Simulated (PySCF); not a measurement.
Ge(Me)(SH)3 (CH6GeS3), SMILES [CH3][Ge]([SH])([SH])[SH]. Atoms are numbered in the order given.

```xyz
11

C     -2.0706    -0.7146     0.0078
Ge    -0.2257    -0.0752    -0.0076
S      1.0264    -1.7664    -0.8042
S     -0.1780     1.7946    -1.2460
S      0.5702     0.5284     2.0089
H     -2.7189     0.0631     0.4351
H     -2.3929    -0.9404    -1.0194
H     -2.1389    -1.6247     0.6205
H      2.1961    -1.1039    -0.6534
H      1.0762     2.1291    -0.8648
H      0.9275    -0.7347     2.3401
```
Charge 0, spin multiplicity 1.

The structure is a stationary point at B3LYP-D3(BJ)/def2-SVP. The values are those of a single conformer.

Two levels are set side by side: PBE/pcSseg-1 (PySCF) and B3LYP/pcSseg-1 (PySCF). GIAO shifts against GeH4 (⁷³Ge), H2S (³³S), TMS (¹H), TMS (¹³C) at the same level; non-relativistic, no solvent, atoms listed together averaged. Differences are taken from unrounded values.

```
quantity                PBE
--------------------  -----
δ(¹³C) of C1 (ppm)     15.9
δ(⁷³Ge) of Ge2 (ppm)  522.3
```

### Question
These are the PBE values. What does B3LYP give? (Estimate from the structure and the level; the computed values follow.)

### Answer

```
quantity              B3LYP  PBE minus B3LYP
--------------------  -----  ---------------
δ(¹³C) of C1 (ppm)     14.8              1.1
δ(⁷³Ge) of Ge2 (ppm)  515.9              6.4
```

Rough cost on one machine, each run with all the roots and properties that it gave: B3LYP against PBE within a factor of 2.
